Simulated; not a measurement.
Input:

Input:
```yaml
crystal:
  periodic: [false, false, false]
  atoms:
    - {symbol: F, position_ang: [-0.84442754, -1.21264784, -0.50851344]}
    - {symbol: As, position_ang: [0.00430976, -0.00973490, 0.39902916]}
    - {symbol: F, position_ang: [1.47486281, -0.10210959, -0.50647003]}
    - {symbol: F, position_ang: [-0.64623773, 1.35045204, -0.44812347]}
basis:
  gaussian:
    orbitals: aug-cc-pVDZ
magnetization: {spin_polarized: false}
correlation: {method: ccsd_t, electrons: outside_noble_gas}
output: {forces: true}
```

### Question
Which total energy does the run end on?

### Answer
-2533.36451 Eh (CCSD(T)/aug-cc-pVDZ). The run leaves 17 core orbitals uncorrelated, the filled As 3d shell among them. The basis has 105 functions. The run takes about 30 core-seconds (a rough figure).
